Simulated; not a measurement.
Initial-state core-level shifts of neutral livermorium when its valence configuration changes from [Rn] 5f14 6d10 7s2 7p4. Calculated with a radial shooting solver on a logarithmic mesh with Libxc functionals: scalar-relativistic Kohn-Sham, PBE, spin-unpolarised, spherical densities, finite nucleus; Fermi nuclear charge, rms radius 6.12 fm (estimated from 0.836 A^(1/3) + 0.57 fm). Shifts are changes of the shell-averaged eigenvalues in eV (positive: less bound); the change of the density at the nucleus, which sets a Mossbauer isomer shift, is in e/bohr^3, on a base of 5.917e+07.

5f14 6d10 7s1 7p5: 1s -2.344; 4p -2.302; 5d -2.282; 6p -2.208; density at nucleus -3875
5f14 6d8 7s2 7p6: 1s -9.702; 4p -9.757; 5d -9.522; 6p -8.329; density at nucleus +1207
5f14 6d9 7s1 7p6: 1s -7.123; 4p -7.109; 5d -6.977; 6p -6.317; density at nucleus -3519
5f12 6d10 7s2 7p6: 1s -29.942; 4p -31.962; 5d -26.777; 6p -14.493; density at nucleus +3997
5f14 6d10 7s1.5 7p4.5: 1s -1.183; 4p -1.162; 5d -1.153; 6p -1.117; density at nucleus -1906
5f13.5 6d10 7s2 7p4.5: 1s -7.367; 4p -7.873; 5d -6.643; 6p -3.622; density at nucleus +982
5f13 6d10 7s2 7p5: 1s -14.814; 4p -15.825; 5d -13.321; 6p -7.244; density at nucleus +1976
5f14 6d9 7s2 7p5: 1s -4.842; 4p -4.871; 5d -4.763; 6p -4.200; density at nucleus +602
5f13 6d10 7s1 7p6: 1s -17.108; 4p -18.075; 5d -15.547; 6p -9.380; density at nucleus -2260

Run times: 10 timed runs behind this took 0.21 to 0.3 s of wall time each (median 0.24 s), on one thread (processor not recorded).
